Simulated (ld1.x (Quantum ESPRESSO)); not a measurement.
## Scattering properties, TM potential for cobalt (Co)

ld1.x (Quantum ESPRESSO) 7.5 input, shortened:

```
&input
   title='Co', zed=27., rel=1, dft='PBE', iswitch=3,
   config='[Ar] 3d8 4s1 4p0'
 /
 &inputp
   pseudotype=2, tm=.true., lloc=1,
   nlcc=.false.
 /
3
3S  1  0   2.00   0.00  0.75  0.75  0.0
3D  3  2   8.00   0.00  1.20  1.20  0.0
3P  2  1   6.00   0.00  0.70  0.70  0.0
 &test
   configts(1)='3s2 3p6 3d8 4s1 4p0'
 /
```

Occupied shells without a wave of their own: 4s. They enter only through the test configuration that unscreens the potential.

The phase is arctan(r·u′/u) with u = r·R(r), unwrapped; energies in Ry, scanned from -9 to 5 Ry. A pole is an energy at which the radial function vanishes at the test radius. The pseudo phase is shifted by a multiple of π to meet the all-electron one at the reference energy, and phase errors are pseudo minus all-electron; the curves can meet again beyond the range given. Levels narrower than the energy grid can be missing from the lists of poles.

```json
{"channel": "s", "radius (bohr)": "1.30", "reference energy (Ry)": "-7.17", "poles, all-electron": "-5.78", "poles, pseudo": "-5.78", "unbroken range about the reference energy with phases within 0.05 rad": "below 4.3", "phase error 1 Ry above the reference energy (rad)": "-0.000"}
{"channel": "p", "radius (bohr)": "1.30", "reference energy (Ry)": "-4.48", "poles, all-electron": "-2.79", "poles, pseudo": "-2.79", "unbroken range about the reference energy with phases within 0.05 rad": "the whole range", "phase error 1 Ry above the reference energy (rad)": "-0.000"}
{"channel": "d", "radius (bohr)": "1.30", "reference energy (Ry)": "-0.31", "poles, all-electron": "1.84", "poles, pseudo": "1.88", "unbroken range about the reference energy with phases within 0.05 rad": "the whole range", "phase error 1 Ry above the reference energy (rad)": "+0.002"}
```

Phases in the p channel:

```csv
E (Ry),all-electron,pseudo
-9.00,1.206,1.206
-8.76,1.193,1.192
-8.52,1.177,1.177
-8.28,1.160,1.159
-8.04,1.140,1.139
-7.80,1.116,1.116
-7.56,1.088,1.088
-7.32,1.054,1.054
-7.08,1.013,1.012
-6.84,0.960,0.959
-6.60,0.892,0.891
-6.36,0.800,0.799
-6.12,0.673,0.672
-5.88,0.491,0.490
-5.64,0.232,0.231
-5.40,-0.108,-0.110
-5.16,-0.475,-0.476
-4.92,-0.785,-0.786
-4.68,-1.011,-1.012
-4.44,-1.169,-1.169
-4.20,-1.281,-1.281
-3.96,-1.363,-1.363
-3.72,-1.425,-1.425
-3.48,-1.474,-1.474
-3.24,-1.513,-1.514
-3.00,-1.546,-1.546
-2.76,-1.574,-1.574
-2.52,-1.598,-1.598
-2.28,-1.619,-1.619
-2.04,-1.637,-1.638
-1.80,-1.654,-1.655
-1.56,-1.670,-1.670
-1.32,-1.684,-1.685
-1.08,-1.698,-1.698
-0.84,-1.710,-1.711
-0.60,-1.723,-1.723
-0.36,-1.734,-1.735
-0.12,-1.746,-1.747
0.12,-1.757,-1.758
0.36,-1.768,-1.769
0.60,-1.779,-1.780
0.84,-1.790,-1.791
1.08,-1.801,-1.802
1.32,-1.812,-1.814
1.56,-1.823,-1.825
1.80,-1.835,-1.837
2.04,-1.847,-1.850
2.28,-1.859,-1.862
2.52,-1.872,-1.876
2.76,-1.886,-1.889
3.00,-1.900,-1.904
3.24,-1.915,-1.920
3.48,-1.931,-1.936
3.72,-1.948,-1.954
3.96,-1.966,-1.973
4.20,-1.986,-1.993
4.44,-2.007,-2.015
4.68,-2.030,-2.040
4.92,-2.056,-2.066
```

Time and hardware: the run behind this needed 1.5 s of wall time on one thread (processor not recorded).
